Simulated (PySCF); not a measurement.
# A single-point calculation

La(CN)3 (singlet). PySCF 2.14.0, RKS BP86, La lcecp-1-SVP with ECP46, C def2-SVP, N def2-SVP; non-relativistic Hamiltonian with scalar-relativistic core potentials where named; density fitting; no spin-orbit coupling. The geometry is an unrelaxed template.

```python
mol = gto.M(atom='''
La     0.00000     0.00000     0.00000
C      2.54600     0.00000     0.00000
N      3.71600     0.00000     0.00000
C     -1.27300     2.20490     0.00000
N     -1.85800     3.21820     0.00000
C     -1.27300    -2.20490     0.00000
N     -1.85800    -3.21820     0.00000''',
    basis={'La': 'lcecp-1-SVP', 'C': 'def2-SVP', 'N': 'def2-SVP'},
    ecp={'La': 'lcecp-1-SVP'},
    charge=0, spin=0)
mf = dft.RKS(mol, xc='B88,P86')
mf.grids.atom_grid = (50, 194)  # f atoms: unpruned, at least (60, 302)
mf = mf.density_fit()  # fitting sets: La AutoAux, C def2-universal-JKFIT, N def2-universal-JKFIT
mf.conv_tol = 1e-08; mf.max_cycle = 55
mf.kernel(dm0)  # dm0: free metal ions and neutral atoms
```

Run from Python with OMP_NUM_THREADS=2; the lines above give its settings. Where DIIS fails, smearing, a level shift and second-order steps follow.
It took 2.8 s on 2 threads of AMD EPYC 9R45 96-Core Processor (Zen 5), with other jobs on the host, peak memory 0.6 GiB.

Problem. Where do the frontier levels lie, over both spins?

Solution. HOMO -8.00 eV, LUMO -4.42 eV. The large-core potential holds the 4f shell empty.

Problem. What does the SCF print?

Solution. 
```
init E= -313.993600259231
cycle= 1 E= -309.865707341398  delta_E= 4.13  |g|= 0.754  |ddm|= 3.66
cycle= 2 E= -308.614640524071  delta_E= 1.25  |g|=  2.4  |ddm|= 1.99
cycle= 3 E= -309.9857251408  delta_E= -1.37  |g|= 0.129  |ddm|= 1.63
cycle= 4 E= -309.989471863144  delta_E= -0.00375  |g|= 0.0335  |ddm|= 0.138
...
cycle= 9 E= -309.989806957404  delta_E= -2.89e-07  |g|= 3.65e-05  |ddm|= 0.000736
cycle= 10 E= -309.989806957726  delta_E= -3.22e-10  |g|= 1.63e-06  |ddm|= 2.8e-05
Extra cycle  E= -309.989806957719  delta_E= 6.59e-12  |g|= 5.82e-06  |ddm|= 5.26e-06
converged SCF energy = -309.989806957719
```

Problem. What are the Mulliken charges and spins?

Solution. 
```
atom  charge (e)  spin (e)
 La1       1.356     0.000
  C2      -0.387     0.000
  N3      -0.065     0.000
  C4      -0.387     0.000
  N5      -0.065     0.000
  C6      -0.387     0.000
  N7      -0.065     0.000
```
